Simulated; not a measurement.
Species: C10H8 with the pieces (SMILES) c1ccc2cccc-2cc1 (charge 0, multiplicity 1).

Level of theory: B3LYP-D3(BJ)/def2-SVP. No frequencies were computed at this level.

Input:
```yaml
crystal:
  periodic: [false, false, false]
  atoms:
    - { symbol: C, position_ang: [-2.382834, -0.475618, 0.032008] }
    - { symbol: C, position_ang: [-2.043345, 0.842928, 0.301839] }
    - { symbol: C, position_ang: [-0.783934, 1.422531, 0.356824] }
    - { symbol: C, position_ang: [0.447623, 0.828813, 0.156131] }
    - { symbol: C, position_ang: [1.687515, 1.467498, 0.22525] }
    - { symbol: C, position_ang: [2.688402, 0.536705, -0.036077] }
    - { symbol: C, position_ang: [2.115166, -0.708449, -0.276327] }
    - { symbol: C, position_ang: [0.727397, -0.594425, -0.171934] }
    - { symbol: C, position_ang: [-0.186767, -1.616419, -0.343844] }
    - { symbol: C, position_ang: [-1.570239, -1.564191, -0.25335] }
    - { symbol: H, position_ang: [-3.446081, -0.687873, 0.04633] }
    - { symbol: H, position_ang: [-2.875791, 1.508618, 0.495581] }
    - { symbol: H, position_ang: [-0.75609, 2.482384, 0.587621] }
    - { symbol: H, position_ang: [1.83664, 2.508938, 0.445036] }
    - { symbol: H, position_ang: [3.743784, 0.747322, -0.050289] }
    - { symbol: H, position_ang: [2.647157, -1.613825, -0.505326] }
    - { symbol: H, position_ang: [0.239619, -2.58563, -0.580778] }
    - { symbol: H, position_ang: [-2.088222, -2.499407, -0.428694] }
basis:
  gaussian: { orbitals: def2-svp }
hamiltonian:
  xc: b3lyp
  dispersion: d3bj
relax:
  max_steps: 150
```

Output:

```
Functional definition: B3LYP
2120 factors; integrals over basis functions are off by at most 4.1e-4 eV
mean field evaluation 1: about -10480.7909 eV, gradient 6.1e1 eV
mean field evaluation 2: about -10478.8980 eV, gradient 6.9e1 eV
mean field evaluation 4: about -10491.4526 eV, gradient 7.1e0 eV
mean field evaluation 8: about -10491.6695 eV, gradient 2.6e-1 eV
mean field evaluation 16: about -10491.6697 eV, gradient 3.8e-5 eV
mean field -10491.66966212 eV, -385.5617485739 hartree, gradient 3.8e-5 eV, S^2 0.000000; 0 other end points of the search recorded, 0 dependent functions left out
reference -10491.66993108 eV, -385.5617584580 hartree; 34, 34 occupied and 146, 146 virtual orbitals, 2120 factors
relax step   1: F+E_penalty+E_count = -10492.64432283 eV  Δ(F+E_penalty+E_count) = +0.000e0 eV  max|allowed force component| = 5.561e-1 eV/Å  Δτ_max = 0.0000 Å  (30 SCF iters, accepted)
these checks for a lower state are left out or cut short: starts, cluster_reference, orbital_swaps, neighbouring_geometries, increment
2120 factors; integrals over basis functions are off by at most 4.2e-4 eV
mean field -10491.73789063 eV, -385.5642559253 hartree, gradient 8.8e-6 eV, S^2 0.000000; 0 other end points of the search recorded, 0 dependent functions left out
reference -10491.73816197 eV, -385.5642658967 hartree; 34, 34 occupied and 146, 146 virtual orbitals, 2120 factors
relax step   2: F+E_penalty+E_count = -10492.70851095 eV  Δ(F+E_penalty+E_count) = -6.419e-2 eV  max|allowed force component| = 1.347e-1 eV/Å  Δτ_max = 0.0290 Å  (35 SCF iters, accepted)
these checks for a lower state are left out or cut short: starts, cluster_reference, orbital_swaps, neighbouring_geometries, increment
2120 factors; integrals over basis functions are off by at most 4.2e-4 eV
mean field -10491.74368610 eV, -385.5644689049 hartree, gradient 8.9e-6 eV, S^2 0.000000; 0 other end points of the search recorded, 0 dependent functions left out
reference -10491.74395823 eV, -385.5644789056 hartree; 34, 34 occupied and 146, 146 virtual orbitals, 2120 factors
relax step   3: F+E_penalty+E_count = -10492.71290145 eV  Δ(F+E_penalty+E_count) = -4.391e-3 eV  max|allowed force component| = 1.358e-2 eV/Å  Δτ_max = 0.0100 Å  (36 SCF iters, accepted)
these checks for a lower state are left out or cut short: starts, cluster_reference, orbital_swaps, neighbouring_geometries, increment
2120 factors; integrals over basis functions are off by at most 4.2e-4 eV
mean field evaluation 32: about -10491.6808 eV, gradient 2.3e-1 eV
mean field -10491.74373540 eV, -385.5644707168 hartree, gradient 6.0e-5 eV, S^2 0.000000; 0 other end points of the search recorded, 0 dependent functions left out
reference -10491.74400755 eV, -385.5644807181 hartree; 34, 34 occupied and 146, 146 virtual orbitals, 2120 factors
relax step   4: F+E_penalty+E_count = -10492.71291898 eV  Δ(F+E_penalty+E_count) = -1.753e-5 eV  max|allowed force component| = 3.723e-3 eV/Å  Δτ_max = 0.0008 Å  (23 SCF iters, accepted)
2120 factors; integrals over basis functions are off by at most 4.2e-4 eV
mean field -10491.74373540 eV, -385.5644707168 hartree, gradient 6.0e-5 eV, S^2 0.000000; 1 other end points of the search recorded, 0 dependent functions left out
reference -10491.74400755 eV, -385.5644807181 hartree; 34, 34 occupied and 146, 146 virtual orbitals, 2120 factors
Total energy: -10492.71319113 eV, -385.6000975575 hartree
Atom 0 at    -2.405337    -0.480143     0.032323 Å, force    -0.001854    -0.000400     0.000093 eV/Å
Atom 1 at    -2.062243     0.849017     0.304190 Å, force     0.002300     0.000970     0.000148 eV/Å
Atom 2 at    -0.790082     1.429339     0.358683 Å, force     0.001514    -0.000924    -0.000352 eV/Å
Atom 3 at     0.454884     0.836784     0.157506 Å, force    -0.003723     0.000577     0.000162 eV/Å
Atom 4 at     1.703095     1.485441     0.228337 Å, force     0.000215     0.001999     0.000366 eV/Å
Atom 5 at     2.712506     0.541455    -0.036470 Å, force     0.001335     0.000259     0.000236 eV/Å
Atom 6 at     2.136314    -0.719054    -0.279906 Å, force     0.000969    -0.001872    -0.000774 eV/Å
Atom 7 at     0.737018    -0.598884    -0.173515 Å, force    -0.003497    -0.001987     0.000022 eV/Å
Atom 8 at    -0.189874    -1.624961    -0.345527 Å, force     0.001405     0.001592     0.000405 eV/Å
Atom 9 at    -1.585463    -1.577159    -0.255183 Å, force     0.002341     0.000007    -0.000204 eV/Å
Atom 10 at    -3.479091    -0.694484     0.046784 Å, force     0.000882     0.000188    -0.000080 eV/Å
Atom 11 at    -2.900317     1.523944     0.500167 Å, force    -0.000680    -0.000869    -0.000169 eV/Å
Atom 12 at    -0.764287     2.499634     0.591924 Å, force    -0.000685     0.000647     0.000229 eV/Å
Atom 13 at     1.847308     2.542154     0.451845 Å, force     0.000807     0.000178    -0.000041 eV/Å
Atom 14 at     3.782534     0.755044    -0.050874 Å, force    -0.000785    -0.000121     0.000044 eV/Å
Atom 15 at     2.669295    -1.640592    -0.512493 Å, force     0.000783     0.000169    -0.000044 eV/Å
Atom 16 at     0.238749    -2.604546    -0.584875 Å, force    -0.000325    -0.000980    -0.000245 eV/Å
Atom 17 at    -2.105009    -2.523089    -0.432915 Å, force    -0.001003     0.000568     0.000204 eV/Å
Dipole moment:    -0.219679    -0.043849     0.002954 e Å
```

Cost: around 60 core-seconds (rough).
